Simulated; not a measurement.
Consider the substitution at a C–C bond: `CC(F)C=N` + `OB(O)S` → `COB(O)S` + `N=CCF`.

Isolated molecules relaxed with PBE0-D4/def2-TZVP; ΔE leaves out vibrations. CCSD(T)/CBS adds triple-zeta CCSD(T) − MP2 to the extrapolated MP2 energy (def2 sets, frozen cores). This one scheme is used for every species. Functionals use def2-TZVPP. B3LYP here is the variant with VWN-RPA as its local correlation; programs differ in this. One conformer a species, not always the lowest.

`CC(F)C=N`:

Cartesian coordinates in Å:
```
C 0.664 -0.361 1.138
C 0.026 0.552 0.117
F 1.013 1.130 -0.662
C -0.946 -0.176 -0.768
N -0.880 -0.295 -2.019
H -0.103 -0.813 1.771
H 1.216 -1.159 0.639
H 1.349 0.202 1.774
H -0.505 1.371 0.619
H -1.781 -0.645 -0.237
H -0.055 0.195 -2.372
```

`OB(O)S`:

Z-matrix (Å, degrees):
```
B
O 1 1.357
S 1 1.829 2 115.3
O 1 1.365 2 119.2 3 180.0
H 2 0.961 1 112.0 3 -180.0
H 3 1.342 1 96.9 2 -180.0
H 4 0.957 1 115.3 2 -180.0
```

`COB(O)S`:

Cartesian coordinates in Å:
```
C 1.245 0.499 -0.876
O 0.549 -0.591 -0.310
B -0.580 -0.425 0.426
O -1.206 -1.516 0.945
S -1.273 1.237 0.731
H 1.599 1.185 -0.100
H 0.610 1.051 -1.575
H 2.104 0.101 -1.415
H -0.744 -2.327 0.714
H -2.304 0.785 1.460
```

`N=CCF`:

```xyz
8

N    -0.778    1.118    0.946
C    -0.747    0.190    0.096
C     0.472   -0.509   -0.418
F     1.613   -0.010    0.161
H     0.171    1.344    1.254
H    -1.689   -0.167   -0.333
H     0.548   -0.384   -1.505
H     0.410   -1.582   -0.201
```

```
             level  ΔE (kJ/mol)
            PBE-D4         61.0
         r2SCAN-D4         63.4
          B3LYP-D4         57.4
            B2PLYP         61.0
               PBE         61.2
            r2SCAN         63.5
    MP2/def2-TZVPP         67.8
SCS-MP2/def2-QZVPP         64.1
```

(1) What does CCSD(T)/CBS give? (Estimate.)

Largest T1 diagnostic among the species: 0.012.

## Answers

(1) The calculation gave: +65.7 kJ/mol. The listed levels differ from it by -4.7, -2.3, -8.3, -4.7, -4.5, -2.2, 2.1, -1.6 kJ/mol.

In def2-TZVPP, CCSD(T) changes the Hartree–Fock value by +7.3 kJ/mol (the triples alone add +0.4 kJ/mol) and MP2 changes it by +11.4 kJ/mol.

CCSD(T)/CBS has its own doubt, a few kJ/mol and more with outer-core shells, so smaller differences from it don't rank the levels.

Wall-clock times of runs on species here (7 to 11 atoms): PBE-D4/def2-TZVPP single point (4 runs), 2.1 to 3.4 s each on 2 to 4 threads; B3LYP-D4/def2-TZVPP single point (4 runs), 2.8 to 9.6 s each on 2 to 4 threads; r2SCAN-D4/def2-TZVPP single point (4 runs), 4.2 to 6.5 s each on 2 to 4 threads; MP2/def2-QZVPP single point (3 runs), 16 to 47 s each on 2 to 4 threads; CCSD(T)/def2-QZVPP single point, 25 s on one NVIDIA H100 GPU, with 2 threads; PBE0-D4/def2-TZVP vibrational analysis (2 runs), 74 to 88 s each on 2 threads. They ran on various AMD EPYC and Arm Neoverse processors (where recorded). Some hosts and some GPUs were shared with other jobs. The program was a development build.
